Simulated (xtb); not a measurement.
C₃H₇Te, charge +1, singlet, from a rough starting geometry (a state made from the parent by changing its charge); GFN2-xTB (xtb).

Here is a job for xtb.
```
$ xtb mol.xyz --gfn 2 --chrg 1 --opt vtight --json

# file mol.xyz
11

C     -1.02265168    -0.80373644     0.21449902
C     -0.18371935     0.44572770    -0.00275089
C      1.29860382     0.10055829    -0.06164042
Te    -0.87207362     2.38757467     0.25384372
H     -0.84397318    -1.18051467     1.11860461
H     -0.89345203    -1.53433762    -0.54625972
H     -2.12103801    -0.50079283     0.19656690
H     -0.46853572     0.92115486    -1.07694487
H      1.60035618    -0.17509374     0.93895750
H      1.55361933    -0.68450264    -0.67478668
H      1.95155637     1.00578362    -0.36651090
```

Q: Write the output that xtb gives for this input, abridged.

A: 
```
   ID    Z sym.   atoms
    1    6 C      1-3
    2   52 Te     4
    3    1 H      5-11

           -------------------------------------------------
          |                Calculation Setup                |
           -------------------------------------------------

           -------------------------------------------------
          |                 G F N 2 - x T B                 |
           -------------------------------------------------

          ...................................................
          :                      SETUP                      :
          :.................................................:
          :  # basis functions                  29          :
          :  # atomic orbitals                  28          :
          :  # shells                           16          :
          :  # electrons                        24          :
          :  max. iterations                   250          :
          :  Hamiltonian                  GFN2-xTB          :
          :  restarted?                      false          :
          :  GBSA solvation                  false          :
          :  PC potential                    false          :
          :  electronic temp.          300.0000000     K    :
          :  accuracy                    1.0000000          :
          :  -> integral cutoff          0.2500000E+02      :
          :  -> integral neglect         0.1000000E-07      :
          :  -> SCF convergence          0.1000000E-05 Eh   :
          :  -> wf. convergence          0.1000000E-03 e    :
          :  Broyden damping             0.4000000          :
          :  net charge                          1          :
          :  unpaired electrons                  0          :
          ...................................................

 iter      E             dE          RMSdq      gap      omega  full diag
   1    -12.4958844 -0.124959E+02  0.883E+00    1.50       0.0  T
   2    -12.0912531  0.404631E+00  0.157E+01    0.47       1.0  T
   3    -12.2051561 -0.113903E+00  0.146E+01    0.52       1.0  T
   4    -12.1228949  0.822612E-01  0.155E+01    0.48       1.0  T
   5    -12.5141457 -0.391251E+00  0.683E+00    1.40       1.0  T
   6    -12.7030913 -0.188946E+00  0.167E+00    1.33       1.0  T
   7    -12.6723094  0.307819E-01  0.313E+00    1.46       1.0  T
   8    -12.6965252 -0.242157E-01  0.165E+00    1.37       1.0  T
   9    -12.7015902 -0.506502E-02  0.126E+00    1.19       1.0  T
  10    -12.7061347 -0.454447E-02  0.406E-01    1.24       1.0  T
  11    -12.7065550 -0.420379E-03  0.171E-01    1.26       1.0  T
  12    -12.7066151 -0.600836E-04  0.110E-01    1.26       1.0  T
  13    -12.7066473 -0.321856E-04  0.407E-02    1.26       1.0  T
  14    -12.7066511 -0.375549E-05  0.178E-02    1.26       1.7  T
  15    -12.7066521 -0.999670E-06  0.505E-04    1.27      59.8  T
  16    -12.7066521 -0.642041E-09  0.261E-04    1.27     115.5  T

   *** convergence criteria satisfied after 16 iterations ***

         :::::::::::::::::::::::::::::::::::::::::::::::::::::
         ::                     SUMMARY                     ::
         :::::::::::::::::::::::::::::::::::::::::::::::::::::
         :: total energy             -12.540402728083 Eh    ::
         :: gradient norm              0.164924212453 Eh/a0 ::
         :: HOMO-LUMO gap              1.265410369892 eV    ::
         ::.................................................::
         :: SCC energy               -12.706646907373 Eh    ::
         :: -> isotropic ES            0.108355385872 Eh    ::
         :: -> anisotropic ES         -0.013679104158 Eh    ::
         :: -> anisotropic XC          0.000583318035 Eh    ::
         :: -> dispersion             -0.005314173228 Eh    ::
         :: repulsion energy           0.166244179289 Eh    ::
         :: add. restraining           0.000000000000 Eh    ::
         :: total charge               1.000000000000 e     ::
[...]
 * total energy  :   -12.5561119 Eh     change       -0.1570918E-01 Eh
 * total energy  :   -12.5579265 Eh     change       -0.1814557E-02 Eh
 * total energy  :   -12.5580609 Eh     change       -0.1343889E-03 Eh
 * total energy  :   -12.5581038 Eh     change       -0.4297313E-04 Eh
 * total energy  :   -12.5581036 Eh     change        0.2191782E-06 Eh
 * total energy  :   -12.5581167 Eh     change       -0.1310087E-04 Eh
 * total energy  :   -12.5581209 Eh     change       -0.4219919E-05 Eh
 * total energy  :   -12.5581238 Eh     change       -0.2831649E-05 Eh
 * total energy  :   -12.5581303 Eh     change       -0.6542181E-05 Eh
 * total energy  :   -12.5581317 Eh     change       -0.1410626E-05 Eh
 * total energy  :   -12.5581321 Eh     change       -0.4177505E-06 Eh
 * total energy  :   -12.5581322 Eh     change       -0.4513943E-07 Eh
   *** GEOMETRY OPTIMIZATION CONVERGED AFTER 13 ITERATIONS ***
         :: total energy             -12.558132174622 Eh    ::
[...]
        13                         -0.5646752             -15.3656 (LUMO)
        14                         -0.4353409             -11.8462
        15                         -0.2882488              -7.8436
        16                         -0.2542922              -6.9196
        17                         -0.2462779              -6.7016
        18                         -0.2126412              -5.7863
        19                         -0.0991654              -2.6984
        20                         -0.0306908              -0.8351
        21                         -0.0272045              -0.7403
        22                          0.0174527               0.4749
        23                          0.0223302               0.6076
       ...                                ...                  ...
        28                          0.1412112               3.8426
      -------------------------------------------------------------
                  HL-Gap            0.0435798 Eh            1.1859 eV
             Fermi-level           -0.5864651 Eh          -15.9585 eV

     #   Z          covCN         q      C6AA      α(0)
     1   6 C        3.769    -0.147    23.375     6.890
     2   6 C        3.749     0.052    19.772     6.342
     3   6 C        3.769    -0.147    23.375     6.890
     4  52 Te       1.515     0.220   406.075    37.326
     5   1 H        0.924     0.150     1.393     1.846
     6   1 H        0.924     0.137     1.481     1.903
     7   1 H        0.925     0.118     1.631     1.997
     8   1 H        1.488     0.213     1.028     1.583
     9   1 H        0.924     0.150     1.393     1.846
    10   1 H        0.924     0.137     1.481     1.903
    11   1 H        0.925     0.118     1.631     1.997

 Mol. C6AA /au·bohr⁶  :       1797.069810
 Mol. C8AA /au·bohr⁸  :      93895.496389
 Mol. α(0) /au        :         70.522288

Wiberg/Mayer (AO) data.
largest (>0.10) Wiberg bond orders for each atom

 ---------------------------------------------------------------------------
     #   Z sym  total        # sym  WBO       # sym  WBO       # sym  WBO
 ---------------------------------------------------------------------------
     1   6 C    3.971 --     2 C    1.065     7 H    0.956     6 H    0.922
                             5 H    0.905
     2   6 C    3.938 --     4 Te   1.134     3 C    1.065     1 C    1.065
                             8 H    0.623
     3   6 C    3.971 --     2 C    1.065    11 H    0.956    10 H    0.922
                             9 H    0.905
     4  52 Te   1.864 --     2 C    1.134     8 H    0.323
     5   1 H    0.978 --     1 C    0.905
     6   1 H    0.981 --     1 C    0.922
     7   1 H    0.986 --     1 C    0.956
     8   1 H    0.955 --     2 C    0.623     4 Te   0.323
     9   1 H    0.978 --     3 C    0.905
    10   1 H    0.981 --     3 C    0.922
    11   1 H    0.986 --     3 C    0.956
 ---------------------------------------------------------------------------

Topologies differ in total number of bonds
Writing topology from bond orders to xtbtopo.mol

molecular dipole:
                 x           y           z       tot (Debye)
 q only:       -0.286       0.723      -0.124
   full:       -0.497       1.316      -0.013       3.575
molecular quadrupole (traceless):
                xx          xy          yy          xz          yz          zz
 q only:        0.939      -1.140       3.317      -0.205      -0.848      -4.256
  q+dip:       -1.552      -3.855       7.461      -0.520       0.520      -5.909
   full:       -3.966      -4.463       6.745      -0.314       1.655      -2.779

optimized geometry written to: xtbopt.xyz

           -------------------------------------------------
          | TOTAL ENERGY              -12.558132174622 Eh   |
          | GRADIENT NORM               0.000072873561 Eh/α |
          | HOMO-LUMO GAP               1.185865640317 eV   |
           -------------------------------------------------
```
